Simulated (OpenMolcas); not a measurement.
Cm5+ in a point-charge field

Cm5+ among 8 point charges of -2 e arranged as a cube (Oh), 2.76 Å from the ion.

```json
{"Program": "OpenMolcas", "Method": "CASSCF", "Basis": "ANO-RCC-VDZP [8s7p5d3f1g]", "Scalar Hamiltonian": "DKH2, point nucleus", "Active space": "5 electrons in 7 orbitals (5f)", "State averaging": "2S+1 = 6 odd, 21 roots; 2S+1 = 4 odd, 148 roots kept (CI in the orbitals of an earlier block, 108 in the spin-orbit step); 2S+1 = 2 odd, 150 roots kept (CI in the orbitals of an earlier block, 41 in the spin-orbit step)", "Spin-orbit coupling": "RASSI with atomic mean-field integrals over the reference wave functions"}
```

The lowest spin-free states (labels of O, the rotations of Oh), above the lowest:

```json
{"State": "6T2", "Degeneracy": "3", "E (cm-1)": "0.0", "Free-ion L (%)": "H (100)"}
{"State": "6T1", "Degeneracy": "3", "E (cm-1)": "3.0", "Free-ion L (%)": "H (100)"}
{"State": "6E", "Degeneracy": "2", "E (cm-1)": "286.7", "Free-ion L (%)": "H (100)"}
{"State": "6T1", "Degeneracy": "3", "E (cm-1)": "298.7", "Free-ion L (%)": "H (100)"}
{"State": "6T1", "Degeneracy": "3", "E (cm-1)": "5660", "Free-ion L (%)": "F (100)"}
{"State": "6T2", "Degeneracy": "3", "E (cm-1)": "5663", "Free-ion L (%)": "F (100)"}
{"State": "6A2", "Degeneracy": "1", "E (cm-1)": "5723", "Free-ion L (%)": "F (100)"}
{"State": "4E", "Degeneracy": "2", "E (cm-1)": "19676", "Free-ion L (%)": "I (99)"}
{"State": "4T2", "Degeneracy": "3", "E (cm-1)": "19678", "Free-ion L (%)": "I (95)"}
{"State": "4A2", "Degeneracy": "1", "E (cm-1)": "19690", "Free-ion L (%)": "I (86)"}
{"State": "4T1", "Degeneracy": "3", "E (cm-1)": "19794", "Free-ion L (%)": "M (99)"}
{"State": "4T2", "Degeneracy": "3", "E (cm-1)": "19817", "Free-ion L (%)": "M (97)"}
{"State": "4T2", "Degeneracy": "3", "E (cm-1)": "19923", "Free-ion L (%)": "I (86)"}
{"State": "4T1", "Degeneracy": "3", "E (cm-1)": "19965", "Free-ion L (%)": "I (67)"}
{"State": "4E", "Degeneracy": "2", "E (cm-1)": "19972", "Free-ion L (%)": "M (99)"}
{"State": "4T1", "Degeneracy": "3", "E (cm-1)": "19997", "Free-ion L (%)": "M (91)"}
{"State": "4A1", "Degeneracy": "1", "E (cm-1)": "20028", "Free-ion L (%)": "I (80)"}
{"State": "4T1", "Degeneracy": "3", "E (cm-1)": "20077", "Free-ion L (%)": "F (70)"}
{"State": "4T2", "Degeneracy": "3", "E (cm-1)": "20133", "Free-ion L (%)": "F (58)"}
{"State": "4A1", "Degeneracy": "1", "E (cm-1)": "20154", "Free-ion L (%)": "M (80)"}
```

The lowest levels with spin-orbit coupling:

```json
{"E (cm-1)": "0.0", "Degeneracy": "4", "Label": "Γ8", "2S+1": "6 (80 %)", "J": "2.50", "|mJ| (%)": "1/2 (50)", "g": ""}
{"E (cm-1)": "58.2", "Degeneracy": "2", "Label": "Γ7", "2S+1": "6 (79 %)", "J": "2.50", "|mJ| (%)": "3/2 (83)", "g": "0.69 0.69 0.69"}
{"E (cm-1)": "4246", "Degeneracy": "2", "Label": "Γ7", "2S+1": "6 (85 %)", "J": "3.50", "|mJ| (%)": "5/2 (75)", "g": "2.67 2.67 2.67"}
{"E (cm-1)": "4347", "Degeneracy": "2", "Label": "Γ6", "2S+1": "6 (85 %)", "J": "3.50", "|mJ| (%)": "1/2 (58)", "g": "1.96 1.96 1.96"}
{"E (cm-1)": "4347", "Degeneracy": "4", "Label": "Γ8", "2S+1": "6 (85 %)", "J": "3.50", "|mJ| (%)": "3/2 (37)", "g": ""}
{"E (cm-1)": "9025", "Degeneracy": "4", "Label": "Γ8", "2S+1": "6", "J": "4.50", "|mJ| (%)": "7/2 (47)", "g": ""}
{"E (cm-1)": "9086", "Degeneracy": "2", "Label": "Γ6", "2S+1": "6", "J": "4.48", "|mJ| (%)": "1/2 (59)", "g": "3.87 3.87 3.87"}
{"E (cm-1)": "9100", "Degeneracy": "4", "Label": "Γ8", "2S+1": "6", "J": "4.50", "|mJ| (%)": "3/2 (34)", "g": ""}
{"E (cm-1)": "10865", "Degeneracy": "4", "Label": "Γ8", "2S+1": "6 (76 %)", "J": "1.56", "|mJ| (%)": "1/2 (50)", "g": ""}
{"E (cm-1)": "11326", "Degeneracy": "2", "Label": "Γ6", "2S+1": "6 (88 %)", "J": "0.59", "|mJ| (%)": "1/2 (100)", "g": "0.57 0.57 0.57"}
{"E (cm-1)": "12106", "Degeneracy": "4", "Label": "Γ8", "2S+1": "6 (73 %)", "J": "2.54", "|mJ| (%)": "1/2 (50)", "g": ""}
{"E (cm-1)": "12116", "Degeneracy": "2", "Label": "Γ7", "2S+1": "6 (74 %)", "J": "2.54", "|mJ| (%)": "3/2 (83)", "g": "2.08 2.08 2.08"}
{"E (cm-1)": "13252", "Degeneracy": "2", "Label": "Γ6", "2S+1": "6 (89 %)", "J": "5.50", "|mJ| (%)": "7/2 (73)", "g": "4.38 4.38 4.38"}
{"E (cm-1)": "13255", "Degeneracy": "4", "Label": "Γ8", "2S+1": "6 (89 %)", "J": "5.48", "|mJ| (%)": "9/2 (42)", "g": ""}
{"E (cm-1)": "13276", "Degeneracy": "4", "Label": "Γ8", "2S+1": "6 (89 %)", "J": "5.49", "|mJ| (%)": "1/2 (41)", "g": ""}
{"E (cm-1)": "13288", "Degeneracy": "2", "Label": "Γ7", "2S+1": "6 (89 %)", "J": "5.48", "|mJ| (%)": "3/2 (46)", "g": "4.31 4.31 4.31"}
{"E (cm-1)": "15443", "Degeneracy": "2", "Label": "Γ6", "2S+1": "6 (78 %)", "J": "3.54", "|mJ| (%)": "1/2 (58)", "g": "3.10 3.10 3.10"}
{"E (cm-1)": "15455", "Degeneracy": "4", "Label": "Γ8", "2S+1": "6 (78 %)", "J": "3.59", "|mJ| (%)": "3/2 (37)", "g": ""}
{"E (cm-1)": "15499", "Degeneracy": "2", "Label": "Γ7", "2S+1": "6 (78 %)", "J": "3.64", "|mJ| (%)": "5/2 (74)", "g": "4.07 4.07 4.07"}
{"E (cm-1)": "16331", "Degeneracy": "4", "Label": "Γ8", "2S+1": "6 (77 %)", "J": "6.49", "|mJ| (%)": "1/2 (43)", "g": ""}
```

Powder χT (cm3 K/mol): 0.082 at 2 K, 0.0929 at 10 K, 0.129 at 50 K, 0.145 at 100 K, 0.165 at 200 K, 0.181 at 300 K. The effective moment at 300 K is 2.828 √(χT) = 1.20 μB.

Hund's rules give f5 the level 6H5/2 with g = 0.286, so an isolated free-ion multiplet has χT = g² J(J+1) / 8 = 0.089 cm3 K/mol. The computed 0.181 at 300 K differs by +103 %, through the field's splitting, the mixing of terms and any other multiplet in reach.

Stevens parameters of the J = 5/2 multiplet, which is 58 cm-1 wide (cm-1, z along the main axis): B40 = -1.617e-01, B44 = -8.090e-01.

High states are left out of the spin-orbit mixing, so the order of close 5f levels may be wrong. This is an electrostatic model: the charges have no orbitals. The first state left out of the spin-orbit step lies near 33000 cm-1 above the lowest spin-free state of the reference (among the parities and spins computed), and the lists stop at four fifths of that energy or lower. No measured value stands beside these numbers.

Time and hardware: the OpenMolcas run behind this took 98 s of wall time on one thread (processor not recorded).
